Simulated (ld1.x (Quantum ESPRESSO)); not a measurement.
# Pseudopotential generation for Zn (Z = 30): TM, PBEsol, scalar-relativistic.

Input for ld1.x (Quantum ESPRESSO) 7.5:

```
&input
   title='Zn', zed=30., rel=1, dft='PBESOL', iswitch=3,
   config='[Ar] 3d10 4s0.5 4p0',
   nld=3, rlderiv=1.40, eminld=-13.0, emaxld=5.0, deld=0.04
 /
 &inputp
   pseudotype=2, tm=.true., lloc=-1, rcloc=0.85,
   nlcc=.true., rcore=0.50,
   file_pseudopw='Zn.UPF', file_wfcaegen='ae.wfc', file_wfcncgen='nc.wfc', file_beta='beta', file_chi='chi'
 /
3
3S  1  0   2.00   0.00  0.95  0.95  0.0
3P  2  1   6.00   0.00  0.95  0.95  0.0
3D  3  2  10.00   0.00  1.30  1.30  0.0
 &test
   configts(1)='3s2 3p6 3d10 4s0.5 4p0'
 /
```

Command:

```bash
ld1.x < Zn.in > Zn.out
```

The program printed (shortened: banner, matrices, multipoles, cross overlaps and the repeated all-electron block are left out):

```
Program LD1 v.7.5
     --------------------------- All-electron run ----------------------------

     Zn
     scalar relativistic calculation

     atomic number is 30.00
     dft =PBESOL   lsd =0 sic =0 latt =0  beta=0.20 tr2=1.0E-14
     Exchange-correlation= PBESOL
                           (   1   4  10   8   0   0   0)
     mesh =1201 r(mesh) =  99.36527 a.u. xmin = -7.00 dx = 0.01250
     1 Ry =  13.60569312 eV, c = 137.03599908

     n l     nl                  e(Ry)          e(Ha)          e(eV)
     1 0     1S 1( 2.00)      -700.6193      -350.3096     -9532.4106
     2 0     2S 1( 2.00)       -86.1474       -43.0737     -1172.0949
     2 1     2P 1( 6.00)       -74.8445       -37.4223     -1018.3114
     3 0     3S 1( 2.00)       -10.5846        -5.2923      -144.0110
     3 1     3P 1( 6.00)        -7.2297        -3.6149       -98.3656
     3 2     3D 1(10.00)        -1.8492        -0.9246       -25.1590
     4 0     4S 1( 0.50)        -1.3465        -0.6733       -18.3207
     4 1     4P 1( 0.00)        -0.8437        -0.4219       -11.4794

     final scf error:  5.9E-15 reached in  32 iterations

     Etot =   -3587.882803 Ry,   -1793.941401 Ha,  -48815.632378 eV

     Ekin =    3644.684762 Ry,    1822.342381 Ha,   49588.462401 eV
     Encl =   -8618.017013 Ry,   -4309.008506 Ha, -117254.094805 eV
     Eh   =    1524.949067 Ry,     762.474534 Ha,   20747.989035 eV
     Exc  =    -139.499619 Ry,     -69.749810 Ha,   -1897.989010 eV

     normalization and overlap integrals

     s(1S/1S) =  1.000000  <r> =   0.0503  <r2> =    0.0034  r(max) =   0.0329
     s(2S/2S) =  1.000000  <r> =   0.2263  <r2> =    0.0604  r(max) =   0.1894
     s(2P/2P) =  1.000000  <r> =   0.1984  <r2> =    0.0482  r(max) =   0.1513
     s(3S/3S) =  1.000000  <r> =   0.6821  <r2> =    0.5379  r(max) =   0.5908
     s(3P/3P) =  1.000000  <r> =   0.7143  <r2> =    0.6032  r(max) =   0.5908
     s(3D/3D) =  1.000000  <r> =   0.8884  <r2> =    1.0467  r(max) =   0.5691
     s(4S/4S) =  1.000000  <r> =   2.2967  <r2> =    6.0418  r(max) =   1.9373
     s(4P/4P) =  1.000000  <r> =   2.8959  <r2> =    9.6787  r(max) =   2.3960

     ------------------------ End of All-electron run ------------------------

     --------------------- Generating NC pseudopotential ---------------------

      Generating local potential from pseudized AE potential:
      Matching radius rcloc =   0.8500

      Local pseudo, rcloc= 0.860 Estimated cut-off energy=    33.02 Ry

      Computing core charge for nlcc:

       r > 0.50 : true rho core
       r < 0.50 : rho core = a sin(br)/r    a=   6.34  b=   5.56

      Integrated core pseudo-charge :   1.17

      Wfc   3S  rcut= 0.950  Using Troullier-Martins method

      Wfc   3P  rcut= 0.950  Using Troullier-Martins method

      Wfc   3D  rcut= 1.315  Using Troullier-Martins method

     ------------------- End of pseudopotential generation -------------------

     Computing logarithmic derivative in   1.40857
     Computing logarithmic derivative in   1.40857
     Computing the partial wave expansion
     R is outside the sphere for l=    0 j= 0.00
     R is outside the sphere for l=    1 j= 0.00
     R is outside the sphere for l=    2 j= 0.00

     ---------------------- Testing the pseudopotential ----------------------

     Zn
     scalar relativistic calculation

     atomic number is 30.00   valence charge is 20.00
     dft =PBESOL   lsd =0 sic =0 latt =0  beta=0.20 tr2=1.0E-14
     mesh =1201 r(mesh) =  99.36527 xmin = -7.00 dx = 0.01250

     n l     nl             e AE (Ry)        e PS (Ry)    De AE-PS (Ry)
     1 0     3S   1( 2.00)      -10.58461      -10.58465        0.00003
     2 1     3P   1( 6.00)       -7.22974       -7.22980        0.00007
     3 2     3D   1(10.00)       -1.84915       -1.84916        0.00001
     2 0     4S   1( 0.50)       -1.34655       -1.36742        0.02087  !
     3 1     4P   1( 0.00)       -0.84372       -0.84388        0.00016

     eps = 9.8E-15  iter = 10

     Etot =   -3587.882803 Ry,   -1793.941401 Ha,  -48815.632378 eV
     Etotps =  -444.679803 Ry,    -222.339901 Ha,   -6050.176934 eV

     Ekin =     244.514444 Ry,     122.257222 Ha,    3326.788486 eV
     Encl =    -994.731280 Ry,    -497.365640 Ha,  -13534.008534 eV
     Ehrt =     371.281413 Ry,     185.640706 Ha,    5051.540961 eV
     Ecxc =     -42.617121 Ry,     -21.308560 Ha,    -579.835468 eV
     (Ecc =      -1.362241 Ry,      -0.681121 Ha,     -18.534239 eV)
     Epseu=     -23.127258 Ry,     -11.563629 Ha,    -314.662379 eV

     ---------------------- End of pseudopotential test ----------------------
```

The potential misses its own reference levels by up to 0.3 eV. ld1.x takes every shell without a wave as core, so the model core holds the 4s electrons as well and exchange and correlation see them twice. This cancels in the reference configuration, but the file is broken for other ones, and its errors say nothing about a proper core correction.

Generation and configuration tests took about 1.5 s on one core of a shared server CPU.

Transferability test of the new file with ld1.x, input:

```
&input
   title='Zn', zed=30., rel=1, dft='PBESOL', iswitch=2,
   config='[Ar] 3d10 4s0.5 4p0'
 /
 &test
   file_pseudo='Zn.UPF', nconf=8,
   configts(1)='3s2 3p6 3d10 4s0.5 4p0',
   configts(2)='3s2 3p6 3d10 4s2 4p0',
   configts(3)='3s2 3p6 3d10 4s1 4p0',
   configts(4)='3s2 3p6 3d10 4s0 4p0',
   configts(5)='3s2 3p5 3d10 4s2 4p0',
   configts(6)='3s2 3p6 3d10 4s0 4p2',
   configts(7)='3s2 3p6 3d10 4s1.5 4p0',
   configts(8)='3s2 3p6 3d9 4s2 4p0'
 /
```

```bash
ld1.x < Zn.test.in > Zn.test.out
```

Pseudopotential blocks of its output, shortened (energy terms left out):

```
     ---------------------- Testing the pseudopotential ----------------------

     n l     nl             e AE (Ry)        e PS (Ry)    De AE-PS (Ry)
     1 0     3S   1( 2.00)      -10.58461      -10.58465        0.00003
     2 1     3P   1( 6.00)       -7.22974       -7.22980        0.00007
     3 2     3D   1(10.00)       -1.84915       -1.84916        0.00001
     2 0     4S   1( 0.50)       -1.34655       -1.36742        0.02087  !
     3 1     4P   1( 0.00)       -0.84372       -0.84388        0.00016

     eps = 9.8E-15  iter = 10

     Etot =   -3587.882803 Ry,   -1793.941401 Ha,  -48815.632378 eV
     Etotps =  -444.679802 Ry,    -222.339901 Ha,   -6050.176920 eV

     ---------------------- End of pseudopotential test ----------------------

          ---------------------- Testing the pseudopotential ----------------------

     n l     nl             e AE (Ry)        e PS (Ry)    De AE-PS (Ry)
     1 0     3S   1( 2.00)       -9.47565       -9.45401       -0.02164  !
     2 1     3P   1( 6.00)       -6.11918       -6.09845       -0.02073  !
     3 2     3D   1(10.00)       -0.74737       -0.72597       -0.02139  !
     2 0     4S   1( 2.00)       -0.44082       -0.43397       -0.00685  !
     3 1     4P   1( 0.00)       -0.07904       -0.06321       -0.01583  !

     eps = 1.1E-15  iter = 19

     Etot =   -3589.203378 Ry,   -1794.601689 Ha,  -48833.599715 eV
     Etotps =  -446.008457 Ry,    -223.004229 Ha,   -6068.254198 eV
     dEtot_ae =      -1.320575 Ry
     dEtot_ps =      -1.328655 Ry,   Delta E=       0.008080 Ry

     ---------------------- End of pseudopotential test ----------------------

          ---------------------- Testing the pseudopotential ----------------------

     n l     nl             e AE (Ry)        e PS (Ry)    De AE-PS (Ry)
     1 0     3S   1( 2.00)      -10.18654      -10.17774       -0.00879  !
     2 1     3P   1( 6.00)       -6.83114       -6.82277       -0.00837  !
     3 2     3D   1(10.00)       -1.45468       -1.44603       -0.00866  !
     2 0     4S   1( 1.00)       -1.02785       -1.03722        0.00937  !
     3 1     4P   1( 0.00)       -0.56657       -0.55813       -0.00844  !

     eps = 2.0E-15  iter = 12

     Etot =   -3588.475779 Ry,   -1794.237890 Ha,  -48823.700231 eV
     Etotps =  -445.280326 Ry,    -222.640163 Ha,   -6058.347463 eV
     dEtot_ae =      -0.592976 Ry
     dEtot_ps =      -0.600524 Ry,   Delta E=       0.007548 Ry

     ---------------------- End of pseudopotential test ----------------------

          ---------------------- Testing the pseudopotential ----------------------

     n l     nl             e AE (Ry)        e PS (Ry)    De AE-PS (Ry)
     1 0     3S   1( 2.00)      -11.00698      -11.01677        0.00979  !
     2 1     3P   1( 6.00)       -7.65251       -7.66187        0.00936  !
     3 2     3D   1(10.00)       -2.26633       -2.27595        0.00962  !
     2 0     4S   1( 0.00)       -1.67795       -1.71132        0.03337  !
     3 1     4P   1( 0.00)       -1.13417       -1.14633        0.01216  !

     eps = 9.6E-15  iter = 10

     Etot =   -3587.127202 Ry,   -1793.563601 Ha,  -48805.351898 eV
     Etotps =  -443.910633 Ry,    -221.955317 Ha,   -6039.711849 eV
     dEtot_ae =       0.755601 Ry
     dEtot_ps =       0.769169 Ry,   Delta E=      -0.013567 Ry

     ---------------------- End of pseudopotential test ----------------------

          ---------------------- Testing the pseudopotential ----------------------

     n l     nl             e AE (Ry)        e PS (Ry)    De AE-PS (Ry)
     1 0     3S   1( 2.00)      -10.81049      -10.80672       -0.00377
     2 1     3P   1( 5.00)       -7.44093       -7.43176       -0.00917  !
     3 2     3D   1(10.00)       -1.99386       -1.97535       -0.01850  !
     2 0     4S   1( 2.00)       -1.17717       -1.18255        0.00539  !
     3 1     4P   1( 0.00)       -0.66144       -0.64351       -0.01793  !

     eps = 2.1E-15  iter = 20

     Etot =   -3582.449507 Ry,   -1791.224754 Ha,  -48741.708626 eV
     Etotps =  -439.267448 Ry,    -219.633724 Ha,   -5976.538095 eV
     dEtot_ae =       5.433296 Ry
     dEtot_ps =       5.412354 Ry,   Delta E=       0.020942 Ry

     ---------------------- End of pseudopotential test ----------------------

          ---------------------- Testing the pseudopotential ----------------------

     n l     nl             e AE (Ry)        e PS (Ry)    De AE-PS (Ry)
     1 0     3S   1( 2.00)       -9.77825       -9.77899        0.00074
     2 1     3P   1( 6.00)       -6.42258       -6.42335        0.00077
     3 2     3D   1(10.00)       -1.04286       -1.04253       -0.00033
     2 0     4S   1( 0.00)       -0.62447       -0.63308        0.00861  !
     3 1     4P   1( 2.00)       -0.21070       -0.19902       -0.01169  !

     eps = 8.5E-15  iter = 14

     Etot =   -3588.424042 Ry,   -1794.212021 Ha,  -48822.996307 eV
     Etotps =  -445.198359 Ry,    -222.599179 Ha,   -6057.232248 eV
     dEtot_ae =      -0.541239 Ry
     dEtot_ps =      -0.518557 Ry,   Delta E=      -0.022682 Ry

     ---------------------- End of pseudopotential test ----------------------

          ---------------------- Testing the pseudopotential ----------------------

     n l     nl             e AE (Ry)        e PS (Ry)    De AE-PS (Ry)
     1 0     3S   1( 2.00)       -9.81539       -9.79929       -0.01610  !
     2 1     3P   1( 6.00)       -6.45945       -6.44406       -0.01539  !
     3 2     3D   1(10.00)       -1.08586       -1.07000       -0.01586  !
     2 0     4S   1( 1.50)       -0.72436       -0.72441        0.00005
     3 1     4P   1( 0.00)       -0.30877       -0.29455       -0.01422  !

     eps = 6.1E-15  iter = 12

     Etot =   -3588.913068 Ry,   -1794.456534 Ha,  -48829.649846 eV
     Etotps =  -445.719918 Ry,    -222.859959 Ha,   -6064.328419 eV
     dEtot_ae =      -1.030265 Ry
     dEtot_ps =      -1.040116 Ry,   Delta E=       0.009851 Ry

     ---------------------- End of pseudopotential test ----------------------

          ---------------------- Testing the pseudopotential ----------------------

     n l     nl             e AE (Ry)        e PS (Ry)    De AE-PS (Ry)
     1 0     3S   1( 2.00)      -10.73501      -10.71328       -0.02173  !
     2 1     3P   1( 6.00)       -7.36605       -7.34568       -0.02037  !
     3 2     3D   1( 9.00)       -1.93657       -1.90960       -0.02697  !
     2 0     4S   1( 2.00)       -1.17029       -1.17537        0.00508  !
     3 1     4P   1( 0.00)       -0.65881       -0.64152       -0.01728  !

     eps = 6.1E-15  iter = 18

     Etot =   -3587.885309 Ry,   -1793.942655 Ha,  -48815.666476 eV
     Etotps =  -444.713766 Ry,    -222.356883 Ha,   -6050.639022 eV
     dEtot_ae =      -0.002506 Ry
     dEtot_ps =      -0.033964 Ry,   Delta E=       0.031458 Ry

     ---------------------- End of pseudopotential test ----------------------
```
